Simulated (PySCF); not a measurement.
Compound: C4H3F3O2.
SMILES with atom numbers: `[CH3:1][O:2][C:3](=[O:4])[C:5]([F:6])=[C:7]([F:8])[F:9]` (hydrogens: H10, H11, H12 on C1)

Structure optimised with GFN2-xTB, isolated species.

**Question.** Give the optimised bond lengths and angles.

**Answer.** 
```
                  bond  length (bohr)
                 C1–O2          2.688
                 O2–C3          2.505
                 C3=O4          2.270
                 C3–C5          2.821
                 C5–F6          2.534
                 C5=C7          2.526
                 C7–F8          2.490
                 C7–F9          2.476
C1–H10, C1–H11, C1–H12          2.060
```

Bonds in one row agree within 0.02 bohr and their mean is given. A selection of angles:
```
   angle  degrees
C1–O2–C3    115.9
O2–C3–O4    125.6
O2–C3–C5    110.7
O4–C3–C5    123.7
C3–C5–F6    117.0
C3–C5–C7    124.1
F6–C5–C7    118.9
C5–C7–F8    124.6
C5–C7–F9    124.6
F8–C7–F9    110.8
```

Dihedral angles: C1–O2–C3–O4 0° (synperiplanar); O2–C3–C5–F6 0° (synperiplanar); C3–C5–C7–F8 180° (antiperiplanar).

The 9 heavy atoms lie in one plane (0.001 Å rms). The C–C distances run from 1.337 Å (C5=C7, drawn double) to 1.493 Å (C3–C5, drawn single), a spread of 0.156 Å. The 3 C–F bonds span 1.311 Å (C7–F9, drawn single) to 1.341 Å (C5–F6, drawn single), a spread of 0.030 Å. Of the pairs four or more bonds apart, O4···F9 is among the closest relative to their van der Waals radii: 2.77 Å, 93 % of the sum of Bondi's values. The 3 C–O bonds span 1.201 Å (C3=O4, drawn double) to 1.422 Å (C1–O2, drawn single), a spread of 0.221 Å.

Point group: Cs (every atom within 0.08 Å of its image). No frequency check. The numbers are those of one conformer.

The numbers are calculated, not measured.

Run time: the B3LYP/pcJ-1 indirect spin-spin coupling run behind this (12 atoms in its input) took 66 s (wall time) on one thread (processor not recorded).
